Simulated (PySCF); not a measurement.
These 3 structures share the formula C6H6O3. Computed with PBE0-D3(BJ)/def2-SVP geometry optimisation, gas phase in PySCF. Energies are electronic, without zero-point or thermal terms, for one conformer each. No frequencies were run at this level. Point groups hold within 0.08 Å.

**Question.** Rank from lowest to highest electronic energy at this level (kcal/mol).
A. `[CH3:1][O:2][C:3](=[O:4])[c:5]1[cH:6][cH:7][o:8][cH:9]1` with C1–O2–C3–O4 0°, O2–C3–C5–C6 0°
B. `[CH3:1][O:2][c:3]1[cH:4][cH:5][o:6][c:7](=[O:8])[cH:9]1` with C1–O2–C3–C4 180°
C. `[CH3:1][O:2][C:3](=[O:4])[c:5]1[cH:6][cH:7][cH:8][o:9]1` with C1–O2–C3–O4 -1°, O2–C3–C5–C6 -179°

**Answer.** A (0.0), C (0.6), B (3.5).

Neighbours under 2.5 kcal/mol apart (COC(=O)c1ccoc1 and COC(=O)c1ccco1) can change places with a better method, another conformer or zero-point energy.

```tsv
SMILES	E (Eh)	E rel (kcal/mol)	dipole (D)	point group	A, B, C (MHz)
COC(=O)c1ccoc1	-457.07308	0.0	1.97	Cs	4701, 1034, 852.2
COC(=O)c1ccco1	-457.07210	0.6	1.73	–	4587, 1095, 889.0
COc1ccoc(=O)c1	-457.06754	3.5	4.71	Cs	3125, 1301, 924.0
```

Run times: 3 timed runs behind this (PBE0-D3(BJ)/def2-SVP geometry optimisation; inputs of 15 atoms) took 49 s to 4 min of wall time each, on one thread of Arm Neoverse V2 (where recorded). Some hosts were shared, so the times are rough.
